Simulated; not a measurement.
Reaction (ligand exchange at a B–S bond): `FBSCF` + `O[SiH2][SiH3]` → `FBO[SiH2][SiH3]` + `FCS`

Isolated molecules relaxed with PBE0-D4/def2-TZVP; ΔE leaves out vibrations. CBS: MP2 limit from def2 TZ/QZ plus the TZ coupled-cluster correction, frozen cores. Functionals use def2-TZVPP. B3LYP here is the variant with VWN-RPA as its local correlation; programs differ in this. One conformer a species, not always the lowest.

`FBSCF`:

Z-matrix (Å, degrees):
```
C
F 1 1.369
S 1 1.808 2 111.3
H 1 1.090 2 108.8 3 121.3
H 1 1.091 2 108.7 3 -117.8
B 3 1.791 1 102.1 2 88.5
F 6 1.323 3 121.6 1 1.8
H 6 1.193 3 118.6 1 -179.1
```

`O[SiH2][SiH3]`:

Cartesian coordinates in Å:
```
O -1.587 1.305 -0.264
Si -0.001 0.896 -0.499
Si 0.590 -1.077 0.627
H -2.253 0.671 -0.531
H 0.304 0.723 -1.949
H 0.784 2.046 0.014
H 2.009 -1.424 0.336
H -0.270 -2.205 0.168
H 0.423 -0.935 2.098
```

`FBO[SiH2][SiH3]`:

Z-matrix (Å, degrees):
```
Si
Si 1 2.344
O 1 1.669 2 113.5
H 1 1.486 2 110.7 3 -119.7
H 1 1.486 2 110.8 3 119.8
H 2 1.486 1 110.9 3 61.0
H 2 1.490 1 107.5 3 179.8
H 2 1.486 1 110.9 3 -61.3
B 3 1.338 1 135.9 2 0.4
F 9 1.334 3 120.2 1 -0.1
H 9 1.194 3 121.5 1 179.9
```

`FCS`:

```xyz
6

F    -0.094    0.542    1.426
C     0.265   -0.210    0.333
S     0.094    0.674   -1.212
H    -0.343   -1.115    0.330
H     1.322   -0.469    0.422
H    -1.243    0.578   -1.299
```

| level | ΔE (kJ/mol) | difference from CCSD(T)/CBS |
| --- | --- | --- |
| PBE-D4 | -65.0 | 11.1 |
| B3LYP-D4 | -79.2 | -3.1 |
| ωB97X-V | -77.0 | -0.9 |
| B2PLYP | -77.8 | -1.7 |
| PBE | -64.1 | 12.0 |
| r2SCAN | -71.8 | 4.3 |
| PBE0 | -69.3 | 6.8 |
| B3LYP | -77.9 | -1.8 |
| CCSD/def2-TZVPP | -80.8 | -4.7 |
| HF/CBS(def2) | -94.8 | -18.7 |
| CCSD(T)/CBS | -76.1 | 0 |

Largest T1 diagnostic among the species: 0.013.

From PBE to PBE0 (25 % exact exchange), in def2-TZVPP and without D4, ΔE moves by −5.2 kJ/mol. In def2-TZVPP, CCSD(T) changes the Hartree–Fock value by +16.0 kJ/mol (the triples alone add +3.3 kJ/mol) and MP2 changes it by +18.7 kJ/mol.

CCSD(T)/CBS has its own doubt, a few kJ/mol and more with outer-core shells, so smaller differences from it don't rank the levels.

Wall-clock times of runs on species here (6 to 11 atoms): PBE-D4/def2-TZVPP single point (4 runs), 1.4 to 3.1 s each on 2 to 4 threads; PBE0-D4/def2-TZVPP single point (4 runs), 1.4 to 3.8 s each on 2 to 4 threads; B3LYP-D4/def2-TZVPP single point (4 runs), 1.9 to 6.5 s each on 2 to 4 threads; PBE0-D4/def2-TZVP relaxation (4 runs), 13 to 39 s each on 2 to 4 threads; CCSD(T)/def2-TZVPP single point (4 runs), 2.4 s to 2.5 min each on 2 to 4 threads, plus one NVIDIA H100 GPU for one of the runs; PBE0-D4/def2-TZVP vibrational analysis (3 runs), 38 s to 2.3 min each on 2 threads. They ran on AMD EPYC 7R13 or Arm Neoverse V1. The hosts and some GPUs were shared, so the times are rough. The program was a development build.
